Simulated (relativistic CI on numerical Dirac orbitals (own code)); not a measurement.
Fm II: q coefficients and field-shift factors

Calculated at this level of theory: Dirac-Coulomb-Breit CI, KLI orbitals optimised for each configuration, valence Slater integrals scaled by 0.85, P86 correlation energy added to each configuration, derivatives by finite differences, QED left out (own radial code, finite nucleus).

Configurations in the expansion (outside the closed core [Rn]): 5f¹²7s, 5f¹³, 5f¹²7p, 5f¹¹7s², 5f¹²6d, 5f¹²7d, 5f¹²8s, 5f¹²8p. The list is cut by size and lacks configurations that can hold low levels.

With x = (α/α₀)² − 1 an excitation energy changes as ω = ω₀ + qx; K = 2q/ω₀ is the relative enhancement. Terms are leading LS components, so labels can repeat. The field-shift factor is F = δν/δ⟨r²⟩ for the transition from the lowest level.

Lowest level 5f¹²7s ⁴H13/2.

```csv
Level,ω₀ (cm⁻¹),q (cm⁻¹),F (GHz/fm²)
5f¹²7s ²H11/2,956.8,1126,-4.14
5f¹²7s ⁴F9/2,3536.6,-895.8,-0.0119
5f¹²7s ²F7/2,4146.8,-152.2,-2.56
5f¹¹7s² ⁴I°15/2,6252.1,-108300,288
5f¹²7s ²D3/2,13201.0,110.5,2.19
5f¹²7s ²D5/2,13269.5,-250.6,1.9
5f¹²7s ⁴H11/2,13493.5,10600,3.86
5f¹²7s ⁴H9/2,13613.5,10730,3.77
5f¹¹7s² ²G°9/2,15548.6,-110600,290
5f¹²7s ⁴F7/2,16968.4,10420,4.97
5f¹²7s ²G9/2,16977.4,11240,-1.38
5f¹¹7s² ²H°11/2,17435.3,-108200,291
5f¹²7s ⁴F7/2,18067.6,10380,4.1
```

For a near-neutral ion this model can misplace configurations by up to about 10,000 cm⁻¹ (more where the count of f electrons changes) and terms by 10 to 25 % of their spread. Rates follow the energies as ν³ (E1, M1) or ν⁵ (E2), so they and the lifetimes can be off by large factors. The fine structure of a lone outer electron comes out too small, for d and f at times inverted, and misplaced configurations move strength between like terms.

Problem. Which transition from the lowest level has the largest |K|?

Solution. 5f¹¹7s² ⁴I°15/2 at 6252.1 cm⁻¹, K = -34.6.
